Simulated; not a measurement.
Reactions of `C[C](=O)[SnH3]`.

Gas-phase electronic energies from the program, PBE0-D4/def2-TZVP geometries. CBS: MP2 limit from def2 TZ/QZ plus the TZ coupled-cluster correction, frozen cores. This one scheme is used for every species. Elements past krypton have def2 core potentials. For Br, I, In, Se, Sn outer-core shells are correlated without core-valence functions, which leaves a few kJ/mol of doubt a bond. Scalar relativity is left out up to krypton. Each species was taken in one conformer, which may not be the lowest. Close contacts that the SMILES don't draw, and that count in the energies: O···B 1.75 Å in `BC(C)=O`.

Task: Order these by ΔE at CCSD(T)/CBS, lowest first. (Best estimate.)
A. `C[C](=O)[SnH3]` + `CSC` → `C[S][SnH3]` + acetone
B. `C[C](=O)[SnH3]` + silanol → `[SiH3][O][SnH3]` + acetaldehyde
C. `C[C](=O)[SnH3]` + `BN=C=O` → `O=C=[N][SnH3]` + `BC(C)=O`
D. `C[C](=O)[SnH3]` + `C[SeH]` → `C[Se][SnH3]` + acetaldehyde
E. `C[C](=O)[SnH3]` + HI → `[SnH3][I]` + acetaldehyde
F. `C[C](=O)[SnH3]` + HBr → `CC(=O)Br` + `[SnH4]`
G. `C[C](=O)[SnH3]` + `BOCCS` → `SC[CH2][SnH3]` + `BOC(C)=O`
H. `C[C](=O)[SnH3]` + `[Cl][InH][I]` → `[CH3][In]([Cl])[I]` + `O=[CH][SnH3]`

Result: E (-1.47 eV), A (-1.19 eV), D (-1.07 eV), G (-0.81 eV), B (-0.65 eV), F (-0.17 eV), H (-0.01 eV), C (+0.35 eV).

Largest T1 diagnostic: 0.017, for `BC(C)=O`.

Wall-clock times of runs on species here (2 to 12 atoms): PBE0-D4/def2-TZVP relaxation (23 runs), 2 s to 1.8 min each; PBE0-D4/def2-TZVP vibrational analysis (21 runs), 3.5 s to 2.9 min each. They ran on 2 to 4 threads of various AMD EPYC, Arm Neoverse and Intel Xeon processors (where recorded). Some hosts were shared, so the times are rough. The program was a development build.
